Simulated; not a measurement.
The multiplicity was assumed; other spin states weren't computed. def2 core potentials replace the inner electrons of Y.

The numbers are results of B3LYP-D3(BJ)/def2-SVP, not measurements. No frequencies were computed at this level.

Input:
```yaml
crystal:
  periodic: [false, false, false]
  atoms:
    - { symbol: Y, position_ang: [1.242792, 1.23825, 1.233691] }
    - { symbol: Y, position_ang: [1.23368, -1.240103, -1.241006] }
    - { symbol: Y, position_ang: [-1.24094, 1.238208, -1.235504] }
    - { symbol: Y, position_ang: [-1.235506, -1.23634, 1.242782] }
    - { symbol: O, position_ang: [2.492195, -0.001918, -0.007299] }
    - { symbol: O, position_ang: [0.001821, 2.492299, -0.001825] }
    - { symbol: O, position_ang: [0.007343, 0.001852, 2.492293] }
    - { symbol: O, position_ang: [-2.492295, 0.001823, 0.007265] }
    - { symbol: O, position_ang: [-0.001824, -2.492206, 0.001916] }
    - { symbol: O, position_ang: [-0.007366, -0.001865, -2.492312] }
basis:
  gaussian: { orbitals: def2-svp }
hamiltonian:
  xc: b3lyp
  dispersion: d3bj
relax:
  max_steps: 150
```

Output:

```
Functional definition: B3LYP
2094 factors; integrals over basis functions are off by at most 3.2e-4 eV
mean field evaluation 1: about -16410.4121 eV, gradient 1.6e2 eV
mean field evaluation 2: about -15757.0697 eV, gradient 4.4e2 eV
mean field evaluation 4: about -16461.4771 eV, gradient 1.8e1 eV
mean field evaluation 8: about -16462.0713 eV, gradient 5.3e-1 eV
mean field evaluation 16: about -16462.1608 eV, gradient 4.2e-4 eV
mean field -16462.16076969 eV, -604.9732498329 hartree, gradient 2.2e-5 eV, S^2 0.000000; 0 other end points of the search recorded, 0 dependent functions left out
reference -16462.16103582 eV, -604.9732596127 hartree; 46, 46 occupied and 162, 162 virtual orbitals, 2094 factors
relax step   1: F+E_penalty+E_count = -16463.05416897 eV  Δ(F+E_penalty+E_count) = +0.000e0 eV  max|allowed force component| = 2.309e0 eV/Å  Δτ_max = 0.0000 Å  (33 SCF iters, accepted)
these checks for a lower state are left out or cut short: starts, cluster_reference, orbital_swaps, neighbouring_geometries, increment
2094 factors; integrals over basis functions are off by at most 2.4e-4 eV
mean field -16463.44990535 eV, -605.0206246944 hartree, gradient 9.2e-6 eV, S^2 0.000000; 0 other end points of the search recorded, 0 dependent functions left out
reference -16463.45015817 eV, -605.0206339853 hartree; 46, 46 occupied and 162, 162 virtual orbitals, 2094 factors
relax step   2: F+E_penalty+E_count = -16464.36549047 eV  Δ(F+E_penalty+E_count) = -1.311e0 eV  max|allowed force component| = 8.321e-1 eV/Å  Δτ_max = 0.1949 Å  (36 SCF iters, accepted)
these checks for a lower state are left out or cut short: starts, cluster_reference, orbital_swaps, neighbouring_geometries, increment
2094 factors; integrals over basis functions are off by at most 2.3e-4 eV
mean field evaluation 32: about -16463.6237 eV, gradient 3.6e-1 eV
mean field -16463.62436791 eV, -605.0270360751 hartree, gradient 9.8e-6 eV, S^2 0.000000; 0 other end points of the search recorded, 0 dependent functions left out
reference -16463.62462189 eV, -605.0270454088 hartree; 46, 46 occupied and 162, 162 virtual orbitals, 2094 factors
relax step   3: F+E_penalty+E_count = -16464.55579528 eV  Δ(F+E_penalty+E_count) = -1.903e-1 eV  max|allowed force component| = 3.365e-2 eV/Å  Δτ_max = 0.0568 Å  (31 SCF iters, accepted)
these checks for a lower state are left out or cut short: starts, cluster_reference, orbital_swaps, neighbouring_geometries, increment
2094 factors; integrals over basis functions are off by at most 2.3e-4 eV
mean field -16463.62427571 eV, -605.0270326871 hartree, gradient 2.1e-5 eV, S^2 0.000000; 0 other end points of the search recorded, 0 dependent functions left out
reference -16463.62452978 eV, -605.0270420239 hartree; 46, 46 occupied and 162, 162 virtual orbitals, 2094 factors
relax step   4: F+E_penalty+E_count = -16464.55607930 eV  Δ(F+E_penalty+E_count) = -2.840e-4 eV  max|allowed force component| = 3.729e-3 eV/Å  Δτ_max = 0.0023 Å  (24 SCF iters, accepted)
2094 factors; integrals over basis functions are off by at most 2.3e-4 eV
mean field -16463.62427571 eV, -605.0270326871 hartree, gradient 2.1e-5 eV, S^2 0.000000; 1 other end points of the search recorded, 0 dependent functions left out
reference -16463.62452978 eV, -605.0270420239 hartree; 46, 46 occupied and 162, 162 virtual orbitals, 2094 factors
Total energy: -16464.55633337 eV, -605.0612851742 hartree
Atom 0 at     1.275637     1.270974     1.266283 Å, force    -0.003729    -0.003715    -0.003698 eV/Å
Atom 1 at     1.266278    -1.272868    -1.273754 Å, force    -0.003703     0.003721     0.003724 eV/Å
Atom 2 at    -1.273768     1.270970    -1.268185 Å, force     0.003721    -0.003712     0.003701 eV/Å
Atom 3 at    -1.268185    -1.269076     1.275655 Å, force     0.003702     0.003708    -0.003723 eV/Å
Atom 4 at     2.282405    -0.001701    -0.006708 Å, force    -0.000923     0.000008     0.000010 eV/Å
Atom 5 at     0.001683     2.282425    -0.001705 Å, force    -0.000002    -0.000930    -0.000008 eV/Å
Atom 6 at     0.006696     0.001706     2.282422 Å, force    -0.000003    -0.000006    -0.000944 eV/Å
Atom 7 at    -2.282427     0.001696     0.006702 Å, force     0.000936     0.000004     0.000009 eV/Å
Atom 8 at    -0.001702    -2.282424     0.001712 Å, force    -0.000001     0.000926    -0.000011 eV/Å
Atom 9 at    -0.006717    -0.001702    -2.282421 Å, force     0.000004    -0.000004     0.000941 eV/Å
Dipole moment:     0.000004    -0.000000    -0.000001 e Å
```

Cost: very roughly 3 core-minutes.
